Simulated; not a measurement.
Polarisability of neutral indium, [Kr] 4d10 5s2 5p1, at imaginary frequency. Calculated with a radial shooting solver on a logarithmic mesh with Libxc functionals: scalar-relativistic Kohn-Sham, PBE, spin-polarised, spherical densities, finite nucleus; open shells are filled with parallel spins first (spin-orbit coupling, left out, can overturn this in heavy ions); Fermi nuclear charge, rms radius 4.6156 fm. Response by self-consistent Sternheimer equations with the Hartree and adiabatic LDA kernel, the relativistic mass of each level held fixed and spin-orbit coupling left out.

| w (hartree) | alpha1(iw) (bohr^3) |
|---|---|
| 0.00266 | 80.70 |
| 0.0143 | 79.69 |
| 0.0360 | 74.75 |
| 0.0697 | 63.70 |
| 0.118 | 49.16 |
| 0.186 | 35.19 |
| 0.280 | 23.77 |
| 0.413 | 15.38 |
| 0.605 | 9.723 |
| 0.892 | 6.074 |
| 1.35 | 3.701 |
| 2.12 | 2.094 |
| 3.59 | 1.000 |
| 6.94 | 0.3519 |
| 17.5 | 0.07622 |

Static values: alpha1 = 80.74 bohr^3 (11.96 angstrom^3; uncoupled 112.6). C6 = 814.7, triple-dipole C9 = 44370 atomic units. One-pole (London) frequency 4 C6 / (3 alpha1^2) = 0.167 hartree, against 0.102 for minus the highest occupied eigenvalue. Recommended static value: 65 bohr^3 (Schwerdtfeger and Nagle, 2023 table).

The run behind this took 2.8 s of wall time on one thread (processor not recorded).
